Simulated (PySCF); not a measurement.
Isomers of C5H13OPSi2, mass 176.024 u with the commonest isotopes. Theory: PBE0/pcSseg-1 in PySCF (dipole) on a GFN2-xTB geometry, gas phase. One conformer each, none proved a minimum here; rigid rotors.

Problem. Order these by rotational constant C, smallest first.
A. `[CH2:1]=[C:2]([CH2:3][SiH2:4][SiH2:5][PH2:6])[C:7]([CH3:8])=[O:9]` with C1–C2–C3–Si4 128°, C2–C3–Si4–Si5 99°, C3–Si4–Si5–P6 -59°, Si4–Si5–P6–H -83° and -176°, C1–C2–C7–C8 33°
B. `[CH:1]#[C:2][CH2:3][CH2:4][Si@@:5]([SiH3:6])([PH2:7])[O:8][CH3:9]` with C2–C3–C4–Si5 175°, C3–C4–Si5–Si6 56°, C4–Si5–P7–H -77° and -169°, C4–Si5–O8–C9 -72°
C. `[PH2:1][Si@H:2]1[CH2:3][Si@H:4]([O:5][CH:6]2[CH2:7][CH2:8]2)[CH2:9]1` with H–P1–Si2–C3 179° and 87°, C3–Si4–O5–C6 78°, Si4–O5–C6–C7 -151°
D. `[CH:1]#[C:2][SiH2:3][Si@@H:4]([PH2:5])[O:6][CH:7]([CH3:8])[CH3:9]` with C2–Si3–Si4–P5 74°, Si3–Si4–P5–H -65° and 28°, Si3–Si4–O6–C7 -167°, Si4–O6–C7–C8 99°

Solution. C (395.0 MHz), D (421.6 MHz), B (494.6 MHz), A (528.9 MHz).

Problem. Order these by radius of gyration √(Σ m r²/M), largest first.
A. `[CH:1]#[C:2][SiH2:3][Si@@H:4]([PH2:5])[O:6][CH:7]([CH3:8])[CH3:9]` with C2–Si3–Si4–P5 74°, Si3–Si4–P5–H -65° and 28°, Si3–Si4–O6–C7 -167°, Si4–O6–C7–C8 99°
B. `[PH2:1][Si@H:2]1[CH2:3][Si@H:4]([O:5][CH:6]2[CH2:7][CH2:8]2)[CH2:9]1` with H–P1–Si2–C3 179° and 87°, C3–Si4–O5–C6 78°, Si4–O5–C6–C7 -151°
C. `[CH2:1]=[C:2]([CH2:3][SiH2:4][SiH2:5][PH2:6])[C:7]([CH3:8])=[O:9]` with C1–C2–C3–Si4 128°, C2–C3–Si4–Si5 99°, C3–Si4–Si5–P6 -59°, Si4–Si5–P6–H -83° and -176°, C1–C2–C7–C8 33°
D. `[CH:1]#[C:2][CH2:3][CH2:4][Si@@:5]([SiH3:6])([PH2:7])[O:8][CH3:9]` with C2–C3–C4–Si5 175°, C3–C4–Si5–Si6 56°, C4–Si5–P7–H -77° and -169°, C4–Si5–O8–C9 -72°

Solution. B (2.760 Å), A (2.676 Å), D (2.611 Å), C (2.376 Å).

Problem. Order these by rotational constant A, smallest first.
A. `[CH:1]#[C:2][CH2:3][CH2:4][Si@@:5]([SiH3:6])([PH2:7])[O:8][CH3:9]` with C2–C3–C4–Si5 175°, C3–C4–Si5–Si6 56°, C4–Si5–P7–H -77° and -169°, C4–Si5–O8–C9 -72°
B. `[CH:1]#[C:2][SiH2:3][Si@@H:4]([PH2:5])[O:6][CH:7]([CH3:8])[CH3:9]` with C2–Si3–Si4–P5 74°, Si3–Si4–P5–H -65° and 28°, Si3–Si4–O6–C7 -167°, Si4–O6–C7–C8 99°
C. `[CH2:1]=[C:2]([CH2:3][SiH2:4][SiH2:5][PH2:6])[C:7]([CH3:8])=[O:9]` with C1–C2–C3–Si4 128°, C2–C3–Si4–Si5 99°, C3–Si4–Si5–P6 -59°, Si4–Si5–P6–H -83° and -176°, C1–C2–C7–C8 33°
D. `[PH2:1][Si@H:2]1[CH2:3][Si@H:4]([O:5][CH:6]2[CH2:7][CH2:8]2)[CH2:9]1` with H–P1–Si2–C3 179° and 87°, C3–Si4–O5–C6 78°, Si4–O5–C6–C7 -151°

Solution. A (1077 MHz), C (1399 MHz), B (1490 MHz), D (3127 MHz).

| SMILES | point group | Ia (u·Å²) | Ib (u·Å²) | Ic (u·Å²) | κ | μa (D) | μb (D) | μc (D) |
| --- | --- | --- | --- | --- | --- | --- | --- | --- |
| P[Si@H]1C[Si@H](OC2CC2)C1 | C1 | 161.63 | 1240.38 | 1279.50 | -0.99 | 1.09 | 0.84 | 0.21 |
| C#CCC[Si@@]([SiH3])(P)OC | C1 | 469.44 | 909.39 | 1021.78 | -0.79 | 0.45 | 0.50 | 0.18 |
| C#C[SiH2][Si@@H](P)OC(C)C | C1 | 339.19 | 983.79 | 1198.60 | -0.83 | 0.44 | 0.19 | 0.12 |
| C=C(C[SiH2][SiH2]P)C(C)=O | C1 | 361.33 | 670.78 | 955.60 | -0.48 | 3.49 | 0.88 | 0.33 |

Cost: 4 timed runs behind this (PBE0/pcSseg-1 NMR shielding; inputs of 22 atoms) took 93 s to 2.7 min of wall time each, on one thread of Arm Neoverse N1 or Intel Xeon at 2.5 GHz. The hosts were shared with other jobs.
